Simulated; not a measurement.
Task: Calculated with a radial shooting solver on a logarithmic mesh with Libxc functionals: scalar-relativistic Kohn-Sham, BLYP, spin-polarised, spherical densities, point nucleus; open shells are filled with parallel spins first (spin-orbit coupling, left out, can overturn this in heavy ions). Each species is in its NIST ground configuration. Rank At, I, Cl, Br, F by mean radius of the outermost orbital (bohr), largest first.

Result: At 2.66, I 2.50, Br 2.13, Cl 1.87, F 1.13.

Run times: 10 timed runs behind this took 0.07 to 0.31 s of wall time each (median 0.17 s), on one thread (processor not recorded).
